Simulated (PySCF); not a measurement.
ClH₇OSi₃, SMILES Cl[SiH2][SiH2]O[SiH3]. Heavy atoms are numbered as in [SiH3:1][O:2][SiH2:3][SiH2:4][Cl:5]. Hydrogens are named by the atom that carries them.

Geometry optimised at B3LYP-D3(BJ)/def2-SVP. The structure was generated by enumeration, and PubChem lists no compound with its InChIKey, so it may never have been made. The values are those of a single conformer.

Calculation: PySCF with B3LYP/def2-TZVP.

ESP charges are fitted to the potential on shells at 1.4 to 2.0 van der Waals radii. Atomic charges (e), one atom of each kind:

```json
[
 {"atom": "Si1 (SiH3)", "Löwdin": "0.18", "Mulliken": "0.37", "meta-Löwdin": "(withheld)", "ESP fit": "0.36", "IAO": "0.91"},
 {"atom": "O2", "Löwdin": "-0.03", "Mulliken": "-0.40", "meta-Löwdin": "(withheld)", "ESP fit": "-0.27", "IAO": "-0.89"},
 {"atom": "Si3 (SiH2)", "Löwdin": "0.09", "Mulliken": "0.34", "meta-Löwdin": "0.67", "ESP fit": "0.33", "IAO": "0.77"},
 {"atom": "Si4 (SiH2)", "Löwdin": "-0.10", "Mulliken": "0.28", "meta-Löwdin": "0.43", "ESP fit": "0.10", "IAO": "0.51"},
 {"atom": "Cl5", "Löwdin": "0.17", "Mulliken": "-0.26", "meta-Löwdin": "(withheld)", "ESP fit": "-0.15", "IAO": "-0.33"},
 {"atom": "H on Si1", "Löwdin": "-0.05", "Mulliken": "-0.05", "meta-Löwdin": "(withheld)", "ESP fit": "-0.07", "IAO": "-0.15"},
 {"atom": "H on Si3", "Löwdin": "-0.04", "Mulliken": "-0.05", "meta-Löwdin": "-0.10", "ESP fit": "-0.07", "IAO": "-0.14"},
 {"atom": "H on Si4", "Löwdin": "-0.04", "Mulliken": "-0.03", "meta-Löwdin": "-0.09", "ESP fit": "-0.01", "IAO": "-0.12"}
]
```

### Question
Complete the blanks. (The exact figures need the calculation; the answer reports its results.)

### Answer

- Si1 (SiH3), meta-Löwdin: 0.77
- O2, meta-Löwdin: -0.83
- Cl5, meta-Löwdin: -0.31
- H on Si1, meta-Löwdin: -0.11

Computed Mayer and Wiberg (Löwdin basis) orders of the bonds:
| bond | Mayer | Wiberg |
|---|---|---|
| Si1–O2 | 1.11 | 1.59 |
| O2–Si3 | 1.11 | 1.57 |
| Si3–Si4 | 0.91 | 1.10 |
| Si4–Cl5 | 1.09 | 1.77 |
